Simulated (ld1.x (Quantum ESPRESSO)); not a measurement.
PW91 PAW dataset for Ga (Z = 31), scalar-relativistic all-electron reference.

The input file (ld1.x (Quantum ESPRESSO) 7.5):

```
&input
   title='Ga', zed=31., rel=1, dft='PW91', iswitch=3,
   config='[Ar] 3d10 4s2 4p1',
   nld=3, rlderiv=2.35, eminld=-9.0, emaxld=5.0, deld=0.04
 /
 &inputp
   pseudotype=3, lpaw=.true., tm=.true., lloc=-1, rcloc=0.90,
   nlcc=.true., new_core_ps=.true., rcore=0.75,
   which_augfun='PSQ', rmatch_augfun_nc=.true.,
   file_pseudopw='Ga.UPF', file_wfcaegen='ae.wfc', file_wfcncgen='nc.wfc', file_beta='beta', file_chi='chi', file_wfcusgen='us.wfc'
 /
6
4S  1  0   2.00   0.00  1.55  2.15  0.0
4S  1  0   0.00   1.75  1.55  2.15  0.0
3P  2  1   6.00   0.00  0.95  1.20  0.0
4P  3  1   1.00   0.00  0.95  1.20  0.0
3D  3  2  10.00   0.00  1.20  1.50  0.0
3D  3  2   0.00  -0.80  1.20  1.50  0.0
 &test
   configts(1)='3p6 3d10 4s2 4p1'
 /
```

Command:

```bash
ld1.x < Ga.in > Ga.out
```

Resulting log (shortened: banner, matrices, multipoles, cross overlaps and the repeated all-electron block are left out):

```
[... start of the log left out ...]
     s(3D/3D) =  1.000000  <r> =   0.8105  <r2> =    0.8629  r(max) =   0.5305
     s(4S/4S) =  1.000000  <r> =   2.3362  <r2> =    6.3538  r(max) =   1.8984
     s(4P/4P) =  1.000000  <r> =   3.4225  <r2> =   14.2528  r(max) =   2.5307

     ------------------------ End of All-electron run ------------------------

     --------------------- Generating PAW atomic setup --------------------

      Generating local potential from pseudized AE potential:
      Matching radius rcloc =   0.9000

      Local pseudo, rcloc= 0.897 Estimated cut-off energy=    30.76 Ry

      Computing core charge for nlcc:

       r > 0.75 : true rho core
      Core charge pseudized with two Bessel functions
      Integrated core pseudo-charge :   2.85
      Wfc-us  4S rcutus= 2.151  Estimated cut-off energy=     9.96 Ry
      Wfc-us  4S rcutus= 2.151  Estimated cut-off energy=    16.85 Ry
      Wfc-us  3P rcutus= 1.210  Estimated cut-off energy=    58.24 Ry
      Wfc-us  4P rcutus= 1.210  Estimated cut-off energy=   110.14 Ry
      Wfc-us  3D rcutus= 1.516  Estimated cut-off energy=    51.64 Ry
      Wfc-us  3D rcutus= 1.516  Estimated cut-off energy=    71.42 Ry

     Required augmentation: PSQ   radius:    2.150000

     Q pseudized with Bessel functions
     Expected ecutrho=     360.2504 due to l1=  1   l2=  2

 %%%%%%%%%%%%%%%%%%%%%%%%%%%%%%%%%%%%%%%%%%%%%%%%%%%%%%%%%%%%%%%%%%%%%%%%%%%%%%
     Error in routine new_paw_hamiltonian (1):
     negative rho
 %%%%%%%%%%%%%%%%%%%%%%%%%%%%%%%%%%%%%%%%%%%%%%%%%%%%%%%%%%%%%%%%%%%%%%%%%%%%%%

     stopping ...
```

The run stopped because the spherical valence density built from the smooth waves and the augmentation charge turned negative at some radius.

The run took about 0.13 s on one core of a shared server CPU.
